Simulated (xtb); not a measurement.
xtb was given this input:
```
$ xtb mol.xyz --gfn 2 --chrg 1 --opt vtight --json

# file mol.xyz
3

B     -0.15631488     0.02230362     0.01363219
Cl     1.38408171     0.07517822    -0.01429897
H     -1.26752237    -0.06462460     0.00182113
```

Q: What does this run give for the HOMO-LUMO gap, total energy at the end of the optimisation?

A: 
- HOMO-LUMO gap: 5.71 eV
- total energy at the end of the optimisation: -5.8052 Eh
